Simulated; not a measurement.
Relaxation of C$_{2}$H$_{5}$FOSSi (11 atoms, charge 0, multiplicity 1), to a largest force component of 0.015 eV/Å in at most 40 steps.

Theory: RKS PBE0/STO-3G.

```xyz
11
Properties=species:S:1:pos:R:3
O 0.637 -1.869 -1.127
C 0.297 -0.907 -0.074
S -1.266 -1.458 0.713
Si -0.414 -0.444 2.261
C 1.165 -0.930 1.232
F 2.164 -0.012 1.304
H 1.583 -1.918 -1.088
H 0.174 0.063 -0.537
H -0.730 1.059 2.245
H -0.515 -1.087 3.582
H 1.520 -1.892 1.514
```

Problem. Where does it end, and by what steps?

Solution. It converged. Limits of this set-up: minimal basis. After 10 steps the energy has fallen by 0.930 eV; O1 moved furthest, 0.40 Å.

| step | energy less start (eV) | largest force component (eV/Å) | accepted |
| --- | --- | --- | --- |
| 0 | 0.0000 | 4.487 | yes |
| 1 | -0.7555 | 0.816 | yes |
| 2 | -0.8436 | 0.374 | yes |
| 3 | -0.8695 | 0.366 | yes |
| 4 | -0.8707 | 1.545 | yes |
| 5 | -0.9079 | 0.823 | yes |
| 6 | -0.9221 | 0.216 | yes |
| 7 | -0.9291 | 0.078 | yes |
| 8 | -0.9298 | 0.028 | yes |
| 9 | -0.9298 | 0.066 | no |
| 10 | -0.9301 | 0.014 | yes |

```xyz
11
Properties=species:S:1:pos:R:3
O 0.673 -2.169 -0.862
C 0.309 -1.001 -0.088
S -1.406 -1.195 0.569
Si -0.441 -0.447 2.307
C 1.134 -0.786 1.277
F 2.157 0.158 1.183
H 1.523 -1.854 -1.331
H 0.397 -0.071 -0.699
H -0.685 0.953 2.586
H -0.608 -1.204 3.529
H 1.561 -1.779 1.553
```

The run took 61 s on 1 thread of AMD EPYC 7R43 64-Core Processor (Zen 3), with other jobs on the host, peak memory 0.19 GiB.
